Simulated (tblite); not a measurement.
Level: GFN2-xTB in tblite, geometry and Hessian alike; calculated harmonic values, unscaled, isolated species. This tight-binding method is rough: wavenumbers can miss measured ones by several per cent, in bad cases by 10 to 20. Modes of hydrogen on silicon can be 10 to 20 % off. One conformer each. Thermal functions are those of the rigid rotor and harmonic oscillator, without mixing of conformers.

Task: Order these by their heat capacity Cp at 200 K, highest first (cal/(mol K)).
A. `CO[C@@H]1C[C@@H](CC#N)[SiH2][SiH2]1`
B. `CSc1pcpc(Cl)p1`
C. `c1cc(ccc1)C(C)(C)C`
D. `N#Cc1[nH]cnc1Cl`
E. `c1(CCCC)ccccc1`

Result: A (36.9), B (31.4), C (29.3), E (28.0), D (19.3).

| SMILES | atoms | mass (u) | symmetry number | modes under 300 cm⁻¹ | ZPE (kcal/mol) | S translation (cal/(mol K)) | S rotation | S vibration | S | Cp |
| --- | --- | --- | --- | --- | --- | --- | --- | --- | --- | --- |
| CO[C@@H]1C[C@@H](CC#N)[SiH2][SiH2]1 | 23 | 171.05 | 1 | 9 | 108.3 | 39.4 | 29.6 | 25.8 | 94.7 | 36.9 |
| CSc1pcpc(Cl)p1 | 13 | 211.89 | 1 | 10 | 43.1 | 40.0 | 30.3 | 22.3 | 92.6 | 31.4 |
| CC(C)(C)c1ccccc1 | 24 | 134.11 | 1 | 5 | 131.2 | 38.6 | 28.2 | 15.9 | 82.8 | 29.3 |
| CCCCc1ccccc1 | 24 | 134.11 | 1 | 7 | 131.7 | 38.6 | 28.7 | 19.3 | 86.6 | 28.0 |
| N#Cc1[nH]cnc1Cl | 10 | 126.99 | 1 | 4 | 36.8 | 38.5 | 27.5 | 7.9 | 73.9 | 19.3 |

Entropies and Cp are for 200 K and 1 bar.

Timing: 3 of the runs behind this (GFN2-xTB harmonic vibrations; inputs of 13 to 24 atoms) took 0.81 to 1.4 s of wall time each, on one thread of Arm Neoverse V1. The hosts were shared, so the times are rough.
